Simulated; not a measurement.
Po+, 83 electrons, occupied as [Xe] 4f14 5d9.5 6s2 6p3.5 (fractional occupations, a model configuration). All-electron calculation, Dirac Kohn-Sham, PBEsol, spin-unpolarised, spherical densities, point nucleus; open shells fill j = l - 1/2 first. Program: a radial shooting solver on a logarithmic mesh with Libxc functionals.

Normalised radial functions P(r) = r R(r) (large component), r in bohr:

| r | 5d3/2 |
|---|---|
| 0.0008115 | 0.0000 |
| 0.0011 | 0.0000 |
| 0.001491 | 0.0001 |
| 0.00202 | 0.0002 |
| 0.002738 | 0.0003 |
| 0.003711 | 0.0007 |
| 0.005029 | 0.0014 |
| 0.006815 | 0.0030 |
| 0.009237 | 0.0062 |
| 0.01252 | 0.0128 |
| 0.01697 | 0.0260 |
| 0.02299 | 0.0514 |
| 0.03116 | 0.0966 |
| 0.04223 | 0.1690 |
| 0.05724 | 0.2659 |
| 0.07757 | 0.3575 |
| 0.1051 | 0.3711 |
| 0.1425 | 0.2135 |
| 0.1931 | -0.1317 |
| 0.2617 | -0.4822 |
| 0.3547 | -0.5088 |
| 0.4807 | -0.0547 |
| 0.6514 | 0.6192 |
| 0.8829 | 1.0376 |
| 1.197 | 0.9704 |
| 1.622 | 0.6078 |
| 2.198 | 0.2621 |
| 2.979 | 0.0743 |
| 4.037 | 0.0123 |
| 5.471 | 0.0010 |
| 7.414 | 0.0000 |

5d3/2: eigenvalue -45.405 eV, 2 radial nodes at r = 0.174, 0.493 bohr, <r> = 1.14 bohr, 90 % of the charge inside 1.70 bohr.

The run behind this took 0.18 s of wall time on one thread (processor not recorded).
